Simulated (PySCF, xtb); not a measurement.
In(H)2(F)(HOMe) (CH6FInO), SMILES CO.[F][InH2] (of its parts, which are bonded in the computed structure), neutral, multiplicity 1.

Harmonic wavenumbers (cm⁻¹) from GFN2-xTB run with xtb at its own minimum, in rising order: 47, 98, 126, 172, 204, 266, 337, 341, 441, 539, 571, 1026, 1057, 1129, 1290, 1404, 1459, 1462, 1628, 1692, 2933, 2967, 3012, 3421.

### Question
What does r2SCAN-D4/def2-SVP run with PySCF give at its own minimum? (An estimate is asked for; the answer gives what the named calculation found.)

### Answer
104, 124, 137, 247, 278, 319, 425, 515, 582, 592, 914, 1073, 1150, 1176, 1413, 1462, 1472, 1488, 1820, 1848, 3016, 3112, 3156, 3263. Paired by order, the mean absolute difference is 99 cm⁻¹ and the zero-point energies are 39.5 and 42.4 kcal/mol.
